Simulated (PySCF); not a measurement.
# Basis set benchmark on one molecule

Molecule: SMILES C(C(NC)=O)(F)(F)F, C3H4F3NO.

Geometry:
```csv
atom,x (Å),y (Å),z (Å)
C1,-1.920,-0.084,0.003
N2,-0.549,0.339,0.115
C3,0.479,-0.485,-0.166
O4,0.402,-1.638,-0.521
C5,1.870,0.154,0.018
F6,2.505,-0.424,1.028
F7,1.793,1.470,0.282
F8,2.591,0.001,-1.081
H9,-2.461,0.507,-0.753
H10,-1.919,-1.138,-0.304
H11,-2.446,0.006,0.966
H12,-0.338,1.292,0.383
```

Geometry PBE0-D3(BJ)/def2-SVP throughout; GIAO in PySCF, gas phase, one conformer, non-relativistic; equivalent atoms averaged; functional PBE0.

Reference values (measured; G. Saielli, R. Bini, A. Bagno, Computational 19F NMR. 2. Organic compounds, RSC Adv. 2014, ESI (exp. from Berger-Braun-Kalinowski 1994 and Everett 1995)): δ(F6/F7/F8) = -76.5 ppm vs CFCl3. Computed shifts are taken against CFCl3, calculated as an isolated molecule at each level.

**Question.** How do the basis sets STO-3G, pcSseg-0, 6-31G, 6-31G*, cc-pVDZ, def2-SVP, pcSseg-1, aug-cc-pVDZ, 6-311+G(2d,p), def2-TZVP, cc-pVTZ, IGLO-III perform against the reference? Times are CPU seconds on shared hosts with different chips, so compare them loosely.

**Answer.** 
```
    basis set  functions  F6/F7/F8  abs. error F  core-s
       STO-3G         44     -96.0          19.5       8
     pcSseg-0         80     -96.8          20.3     6.4
        6-31G         80     -99.8          23.3      16
       6-31G*        120     -89.9          13.4      23
      cc-pVDZ        132     -87.3          10.8      14
     def2-SVP        132     -75.6           0.9      13
     pcSseg-1        156     -91.6          15.1      17
  aug-cc-pVDZ        220     -83.3           6.8      31
6-311+G(2d,p)        240     -89.6          13.1      59
    def2-TZVP        272     -86.9          10.4      41
      cc-pVTZ        296     -87.3          10.8      46
     IGLO-III        320     -87.9          11.4      54
```

For 19F the closest is def2-SVP (0.9 ppm) and the furthest 6-31G (23.3 ppm). Where a smaller basis beats a larger one, errors probably cancel. One molecule is a small sample, and vibrational and solvent effects are absent from the calculation.

A small basis that lands close on one nucleus may do so by chance; judge by the trend and by all nuclei.
